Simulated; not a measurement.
Input (HF/def2-TZVP):

Input:
```yaml
crystal:
  periodic: [false, false, false]
  atoms:
    - {symbol: Ta, position_ang: [0.11608780, -0.09413614, 0.11378405]}
    - {symbol: O, position_ang: [0.50721003, 0.63472421, -1.40720343]}
    - {symbol: O, position_ang: [-1.56651118, 0.22426804, 0.36892397]}
basis:
  gaussian:
    orbitals: def2-TZVP
hamiltonian:
  xc: {name: HF}
magnetization: {spin_polarized: true, initial_magnetization: 1}
relax: {f_tol: 0.003, max_steps: 100}
```

Output:

```
Functional definition: HF
integrals: 0.03 GiB planned
898 factors; their error is unknown
mean field: 0.23 GiB planned
mean field evaluation 1: about -5597.2713 eV, gradient 5.7e1 eV
mean field evaluation 2: about -5571.0656 eV, gradient 1.1e2 eV
mean field evaluation 4: about -5610.7300 eV, gradient 1.5e0 eV
mean field evaluation 8: about -5610.7944 eV, gradient 3.0e-1 eV
mean field evaluation 16: about -5610.8754 eV, gradient 3.9e-3 eV
mean field evaluation 32: about -5609.0640 eV, gradient 1.3e0 eV
mean field evaluation 64: about -5610.1406 eV, gradient 4.2e0 eV
mean field evaluation 96: about -5610.2622 eV, gradient 2.7e0 eV
mean field evaluation 128: about -5610.6307 eV, gradient 1.1e0 eV
mean field evaluation 160: about -5609.1845 eV, gradient 2.1e0 eV
mean field evaluation 192: about -5605.1635 eV, gradient 8.9e0 eV
mean field evaluation 224: about -5605.3730 eV, gradient 2.8e0 eV
mean field evaluation 256: about -5607.8528 eV, gradient 9.7e-1 eV
mean field evaluation 288: about -5602.3304 eV, gradient 1.1e1 eV
mean field -5610.87538054 eV, -206.1958670469 hartree, gradient 6.7e-5 eV, S^2 0.813589; 1 other end points of the search recorded, 0 dependent functions left out
the calculation of the forces begins
reference -5610.87538054 eV, -206.1958670469 hartree; 15, 14 occupied and 87, 88 virtual orbitals, 898 factors
relax step   1: F+E_penalty+E_count = -5610.87538054 eV  Δ(F+E_penalty+E_count) = +0.000e0 eV  max|allowed force component| = 1.613e0 eV/Å  Δτ_max = 0.0000 Å  (417 SCF iters, accepted)
these checks for a lower state are left out or cut short: starts, cluster_reference, orbital_swaps, neighbouring_geometries, increment
integrals: 0.03 GiB planned
898 factors; their error is unknown
mean field: 0.23 GiB planned
mean field -5610.92921284 eV, -206.1978453476 hartree, gradient 5.0e-5 eV, S^2 0.789009; 0 other end points of the search recorded, 0 dependent functions left out
the calculation of the forces begins
reference -5610.92921284 eV, -206.1978453476 hartree; 15, 14 occupied and 87, 88 virtual orbitals, 898 factors
relax step   2: F+E_penalty+E_count = -5610.92921284 eV  Δ(F+E_penalty+E_count) = -5.383e-2 eV  max|allowed force component| = 4.375e-1 eV/Å  Δτ_max = 0.0597 Å  (97 SCF iters, accepted)
these checks for a lower state are left out or cut short: starts, cluster_reference, orbital_swaps, neighbouring_geometries, increment
integrals: 0.03 GiB planned
898 factors; their error is unknown
mean field: 0.23 GiB planned
mean field evaluation 320: about -5610.8679 eV, gradient 9.8e-2 eV
mean field -5610.93836216 eV, -206.1981815787 hartree, gradient 4.5e-5 eV, S^2 0.792356; 0 other end points of the search recorded, 0 dependent functions left out
the calculation of the forces begins
reference -5610.93836216 eV, -206.1981815787 hartree; 15, 14 occupied and 87, 88 virtual orbitals, 898 factors
relax step   3: F+E_penalty+E_count = -5610.93836216 eV  Δ(F+E_penalty+E_count) = -9.149e-3 eV  max|allowed force component| = 9.208e-2 eV/Å  Δτ_max = 0.0177 Å  (90 SCF iters, accepted)
these checks for a lower state are left out or cut short: starts, cluster_reference, orbital_swaps, neighbouring_geometries, increment
integrals: 0.03 GiB planned
898 factors; their error is unknown
mean field: 0.23 GiB planned
mean field -5610.93879458 eV, -206.1981974700 hartree, gradient 4.7e-5 eV, S^2 0.792316; 0 other end points of the search recorded, 0 dependent functions left out
the calculation of the forces begins
reference -5610.93879458 eV, -206.1981974700 hartree; 15, 14 occupied and 87, 88 virtual orbitals, 898 factors
relax step   4: F+E_penalty+E_count = -5610.93879458 eV  Δ(F+E_penalty+E_count) = -4.324e-4 eV  max|allowed force component| = 7.920e-2 eV/Å  Δτ_max = 0.0047 Å  (93 SCF iters, accepted)
these checks for a lower state are left out or cut short: starts, cluster_reference, orbital_swaps, neighbouring_geometries, increment
integrals: 0.03 GiB planned
898 factors; their error is unknown
mean field: 0.23 GiB planned
mean field -5610.93890862 eV, -206.1982016609 hartree, gradient 4.5e-5 eV, S^2 0.791634; 0 other end points of the search recorded, 0 dependent functions left out
the calculation of the forces begins
reference -5610.93890862 eV, -206.1982016609 hartree; 15, 14 occupied and 87, 88 virtual orbitals, 898 factors
relax step   5: F+E_penalty+E_count = -5610.93890862 eV  Δ(F+E_penalty+E_count) = -1.140e-4 eV  max|allowed force component| = 2.386e-4 eV/Å  Δτ_max = 0.0018 Å  (96 SCF iters, accepted)
integrals: 0.03 GiB planned
898 factors; their error is unknown
mean field: 0.23 GiB planned
mean field evaluation 352: about -5610.9389 eV, gradient 3.4e-3 eV
mean field evaluation 384: about -5608.8433 eV, gradient 1.3e0 eV
mean field evaluation 416: about -5610.1416 eV, gradient 4.4e0 eV
mean field evaluation 448: about -5609.2786 eV, gradient 1.2e0 eV
mean field evaluation 480: about -5602.7056 eV, gradient 4.0e1 eV
mean field evaluation 512: about -5605.5953 eV, gradient 5.9e0 eV
mean field evaluation 544: about -5603.4813 eV, gradient 6.8e0 eV
mean field evaluation 576: about -5610.9388 eV, gradient 4.0e-2 eV
mean field -5610.93890862 eV, -206.1982016609 hartree, gradient 4.7e-5 eV, S^2 0.791634; 3 other end points of the search recorded, 0 dependent functions left out
the calculation of the forces begins
reference -5610.93890862 eV, -206.1982016609 hartree; 15, 14 occupied and 87, 88 virtual orbitals, 898 factors
Total energy: -5610.93890862 eV, -206.1982016609 hartree
Atom 0 at     0.092362    -0.074897     0.090529 Å, force    -0.000229     0.000186    -0.000225 eV/Å
Atom 1 at     0.527642     0.626800    -1.402915 Å, force    -0.000009    -0.000117     0.000218 eV/Å
Atom 2 at    -1.563217     0.212952     0.387891 Å, force     0.000238    -0.000069     0.000007 eV/Å
Dipole moment:     0.798887    -0.647821     0.783033 e Å
```

The spin state was set by rule; other spins were not relaxed.
